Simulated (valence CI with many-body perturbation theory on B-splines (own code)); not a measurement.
Results of a calculation; reference values are marked as such.
# Hyperfine factors and g values of Hs LX

Level of theory: relativistic CI+MBPT: three valence electrons over a frozen Dirac-Fock core [Kr] 4d10, a basis of 7 s, 7 p, 7 d, 7 f, 4 g, 2 h functions for each j, with the one-electron correlation potential Σ1 (screened to all orders), the two-electron term Σ2, the three-electron term Σ3, Breit, model QED; selected single and double excitations, second order for the rest, scaled by the run's own slope (own B-spline code, finite nucleus).

The last digits are not significant, and no measured levels were compared; by estimate large intervals hold to a few tenths of a per cent, small ones and those within an open d or f shell to about a per cent. The list stops below the first excitations out of the core. Only levels of the ground parity were solved; by the run's estimate the other parity begins above the list, which can be wrong where configurations are misplaced. The start configuration was taken from a lighter ion of the sequence.

A/g_I is the dipole constant over the nuclear g factor μ/I (μ in nuclear magnetons, uniformly magnetised nucleus), B/Q the quadrupole constant per barn. Both hold the static response of the core; the bare values leave it out. Large factors of s and p1/2 electrons are usually good to 5 to 10 %; those of open d and f shells near neutrality can be off by tens of per cent, and small factors of p3/2, d and f electrons come from cancelling terms and can be off by a factor of two or in sign, in half-filled shells by more. B is blank for J = 1/2, where it vanishes, and for nearly pure S terms. Energies count from the lowest level.

Levels are named by their leading jj configuration (3d3/2^4 stands for four electrons in 3d with j = 3/2), which in mixed levels can hold well under half, so a name can repeat and another be missing. Letters in brackets count levels of one name in rising energy.

| Level | E (eV) | g | A/g_I (MHz) | A/g_I bare | B/Q (MHz/b) | B/Q bare |
| --- | --- | --- | --- | --- | --- | --- |
| (4f5/2^3) J=9/2 | 0.00 | 0.819 | 25600 | 25200 | 2180 | 2000 |
| (4f5/2^3) J=3/2 | 9.59 | 0.812 | 25700 | 25300 | -1140 | -1040 |
| (4f5/2^3) J=5/2 | 15.90 | 0.812 | 25700 | 25300 | 1410 | 1300 |
| (4f5/2^2 4f7/2) J=11/2 [a] | 34.36 | 0.975 | 19000 | 19400 | 8490 | 7490 |
| (4f5/2^2 4f7/2) J=9/2 [a] | 39.16 | 0.985 | 19100 | 19600 | -8030 | -7300 |
| (4f5/2^2 4f7/2) J=13/2 | 42.80 | 0.989 | 18900 | 19400 | 30300 | 27100 |
| (4f5/2^2 4f7/2) J=5/2 [a] | 42.98 | 0.999 | 17800 | 18200 | -17100 | -15500 |
| (4f5/2^2 4f7/2) J=3/2 [a] | 43.36 | 1.236 | 8770 | 10500 | -10300 | -9490 |
| (4f5/2^2 4f7/2) J=7/2 [a] | 43.41 | 0.980 | 19200 | 19700 | -19700 | -17800 |
| (4f5/2^2 4f7/2) J=15/2 | 47.12 | 1.004 | 18600 | 19200 | 51400 | 46000 |
| (4f5/2^2 4f7/2) J=7/2 [b] | 47.99 | 1.062 | 15100 | 15800 | 8310 | 7240 |
| (4f5/2^2 4f7/2) J=5/2 [b] | 50.52 | 1.073 | 15400 | 16400 | 19700 | 17900 |
| (4f5/2^2 4f7/2) J=1/2 | 50.57 | 0.214 | 54900 | 52400 |  |  |
| (4f5/2^2 4f7/2) J=3/2 [b] | 50.68 | 1.032 | 17500 | 18400 | 6510 | 6020 |
| (4f5/2^2 4f7/2) J=11/2 [b] | 50.93 | 1.027 | 17100 | 17800 | 19900 | 17500 |
| (4f5/2^2 4f7/2) J=9/2 [b] | 54.86 | 1.049 | 16100 | 16900 | 22800 | 20300 |
| (4f5/2^2 4f7/2) J=7/2 [c] | 69.70 | 1.186 | 11100 | 12600 | 47700 | 42800 |
| (4f5/2 4f7/2^2) J=13/2 [a] | 72.37 | 1.054 | 15300 | 15900 | 18200 | 16200 |
| (4f5/2 4f7/2^2) J=9/2 [a] | 77.48 | 1.066 | 15600 | 16500 | -12700 | -11300 |
| (4f5/2 4f7/2^2) J=15/2 | 78.74 | 1.071 | 15100 | 16000 | 35500 | 31600 |
| (4f5/2 4f7/2^2) J=11/2 [a] | 78.93 | 1.095 | 13600 | 14400 | 2770 | 2130 |
| (4f5/2 4f7/2^2) J=7/2 [a] | 79.26 | 1.070 | 14700 | 15500 | -19000 | -17100 |
| (4f5/2 4f7/2^2) J=3/2 [a] | 80.64 | 1.291 | 4510 | 6170 | -3480 | -2990 |
| (4f5/2 4f7/2^2) J=5/2 [a] | 83.56 | 1.164 | 11000 | 12300 | -21000 | -18900 |
| (4f5/2 4f7/2^2) J=9/2 [b] | 83.66 | 1.108 | 12700 | 13500 | 12400 | 11000 |
| (4f5/2 4f7/2^2) J=1/2 | 85.99 | 0.428 | 43300 | 41300 |  |  |
| (4f5/2 4f7/2^2) J=11/2 [b] | 86.14 | 1.074 | 15400 | 16300 | 6410 | 5700 |
| (4f5/2 4f7/2^2) J=13/2 [b] | 86.67 | 1.045 | 16300 | 17100 | 25200 | 22800 |
| (4f5/2 4f7/2^2) J=17/2 | 87.75 | 1.049 | 15900 | 16700 | 66500 | 59700 |
| (4f5/2 4f7/2^2) J=3/2 [b] | 88.78 | 0.996 | 18400 | 18900 | 17000 | 15100 |
| (4f5/2 4f7/2^2) J=5/2 [b] | 90.42 | 0.964 | 20500 | 21000 | -1540 | -1170 |
| (4f5/2 4f7/2^2) J=7/2 [b] | 92.58 | 1.200 | 7310 | 8360 | 44200 | 39700 |
| (4f5/2 4f7/2^2) J=9/2 [c] | 96.16 | 1.056 | 16400 | 17300 | 11800 | 10700 |
| (4f5/2 4f7/2^2) J=7/2 [c] | 99.67 | 1.036 | 17800 | 18700 | 13200 | 11900 |
| (4f5/2 4f7/2^2) J=5/2 [c] | 110.93 | 0.960 | 21500 | 22200 | 42000 | 37700 |
| (4f7/2^3) J=15/2 | 112.77 | 1.104 | 12700 | 13500 | 28400 | 25300 |
| (4f7/2^3) J=9/2 | 117.30 | 1.120 | 12400 | 13400 | -13700 | -12200 |
| (4f7/2^3) J=11/2 | 120.61 | 1.122 | 12400 | 13400 | 5020 | 4510 |
| (4f7/2^3) J=3/2 | 121.28 | 1.108 | 12600 | 13400 | -20300 | -18100 |
| (4f7/2^3) J=5/2 | 131.96 | 1.043 | 14600 | 15000 | 35500 | 31600 |

Time and hardware: the run behind this took 55 s of wall time on one thread of Intel Xeon at 2.3 GHz. The host was shared with other jobs, which can slow a run.
